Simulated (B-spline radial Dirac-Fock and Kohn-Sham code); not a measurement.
# Electron momentum distribution of Fr⁴⁹⁺: Compton profiles

System: the Fr⁴⁹⁺ ion, [Kr] 4d2.

Level of theory: the impulse approximation on Dirac-Fock orbitals of the configuration average with a finite nucleus; an atomic code on a B-spline grid. pz is in atomic units of momentum; subshell profiles are per electron, for a selection of subshells; open shells are spread over both j values by their weights.

```csv
pz,J total,J 3p3/2,J 3d5/2,J 4d3/2,J 4d5/2
0,1.534,0.0396,0.0263,0.0531,0.0540
0.47,1.530,0.0396,0.0263,0.0531,0.0540
0.68,1.526,0.0396,0.0263,0.0531,0.0540
1,1.517,0.0396,0.0263,0.0531,0.0540
1.5,1.495,0.0396,0.0263,0.0531,0.0540
2.2,1.450,0.0395,0.0263,0.0530,0.0540
3.2,1.357,0.0392,0.0263,0.0526,0.0534
4.7,1.173,0.0378,0.0263,0.0495,0.0500
6.9,0.9005,0.0334,0.0259,0.0369,0.0366
10,0.6486,0.0230,0.0240,0.0146,0.0139
15,0.4110,0.00810,0.0173,0.00330,0.00338
22,0.2072,0.00200,0.00757,0.00270,0.00271
32,0.09065,0.00169,0.00173,0.000874,0.000799
47,0.03374,0.000750,0.000193,0.000112,9.18e-05
69,0.01159,0.000146,1.26e-05,8.29e-06,5.83e-06
100,0.003898,1.86e-05,< 1e-6,< 1e-6,< 1e-6
150,0.001045,1.52e-06,< 1e-6,< 1e-6,< 1e-6
```

J(0) = 1.534. The 4p3/2 subshell gives the largest part, 19 %.

Mean momentum ⟨p⟩ by subshell (a.u.): 1s1/2 100, 2s1/2 35.8, 2p1/2 46.6, 2p3/2 38.7, 3s1/2 18.2, 3p1/2 21.6, 3p3/2 19.4, 3d3/2 23.1, 3d5/2 22.4, 4s1/2 11.0, 4p1/2 12.4, 4p3/2 11.5, 4d3/2 13.1, 4d5/2 12.8.

Values without a named source are computed, but for edge energies of neutral atoms, which are taken from tables.
